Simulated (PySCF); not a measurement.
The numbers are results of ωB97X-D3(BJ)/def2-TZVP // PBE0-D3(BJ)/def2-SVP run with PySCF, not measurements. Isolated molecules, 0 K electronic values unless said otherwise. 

Reference species (SMILES): `c1ccc2occc2c1` (neutral, multiplicity 1).

The adiabatic ionisation energy (no zero-point term) is 8.22 eV and the HOMO is -8.59 eV.

Changed species: `c1ccc2C=CC(=C)c2c1` (E = C(=C); the reference has E = O).

### Question
Give the shifts of the adiabatic ionisation energy (no zero-point term) and HOMO.

### Answer
the adiabatic ionisation energy (no zero-point term) decreases by 0.29 eV, to 7.93 eV; the HOMO rises by 0.17 eV, to -8.42 eV.
